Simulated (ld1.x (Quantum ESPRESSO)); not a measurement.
## Pseudopotential generation for cerium (Ce): ultrasoft, LDA (PZ), fully relativistic.

* Element: cerium (Ce)
* Generator: ld1.x (Quantum ESPRESSO) 7.5
* Type: ultrasoft
* Functional: LDA (PZ)
* Relativity: fully relativistic
* Frozen core: [Kr]
* Valence charge: 22
* Reference configuration: 4d10 4f1 5s2 5p6 5d1 6s1 6p0 (charge +1)
* Partial waves: 5s (bound): rcut 2.20, rcutus 2.80 bohr; 6s (bound): rcut 2.20, rcutus 2.80 bohr; 5p (bound): rcut 2.25, rcutus 3.00 bohr; 6p (bound, empty): rcut 2.25, rcutus 3.00 bohr; 4d (bound): rcut 1.25, rcutus 1.65 bohr; 5d (bound): rcut 1.25, rcutus 1.65 bohr; 4f (bound): rcut 1.05, rcutus 1.35 bohr; 4f channel at 0.05 Ry: rcut 1.05, rcutus 1.35 bohr
* Local potential: all-electron potential smoothed inside 2.00 bohr (lloc = -1)
* Core correction: Bessel-smoothed model core, default radius (core density twice the valence density)
* Augmentation charge: built from norm-conserving waves at rcut, not smoothed further

Open shells are filled in proportion to 2j + 1 (rel_dist='average').

All-electron outer shells of the reference configuration (LDA (PZ), scalar-relativistic, ld1.x):

```json
{"shell": "4s", "level (eV)": "-286.23", "outermost node (bohr)": "0.33", "outermost maximum (bohr)": "0.59"}
{"shell": "4p", "level (eV)": "-216.63", "outermost node (bohr)": "0.33", "outermost maximum (bohr)": "0.62"}
{"shell": "4d", "level (eV)": "-116.44", "outermost node (bohr)": "0.31", "outermost maximum (bohr)": "0.66"}
{"shell": "5s", "level (eV)": "-46.70", "outermost node (bohr)": "0.75", "outermost maximum (bohr)": "1.37"}
{"shell": "5p", "level (eV)": "-29.25", "outermost node (bohr)": "0.81", "outermost maximum (bohr)": "1.53"}
{"shell": "4f", "level (eV)": "-11.59", "outermost node (bohr)": "–", "outermost maximum (bohr)": "0.71"}
{"shell": "5d", "level (eV)": "-8.75", "outermost node (bohr)": "0.92", "outermost maximum (bohr)": "2.15"}
{"shell": "6s", "level (eV)": "-8.75", "outermost node (bohr)": "1.80", "outermost maximum (bohr)": "3.50"}
{"shell": "6p", "level (eV)": "-5.62", "outermost node (bohr)": "2.12", "outermost maximum (bohr)": "4.38"}
```

**Question.** Is a potential produced?

**Answer.** No. ld1.x (Quantum ESPRESSO) 7.5 stopped with "chargeps: negative rho": the pseudo-density turned negative during the self-consistent test, most likely because a state had been found with a wrong node count and its wave set to zero before. Before that it printed "Warning: n=4, l=2 expected 1 nodes, found 0".

Timing: the run behind this lasted 1.2 s of wall time on one thread (processor not recorded).
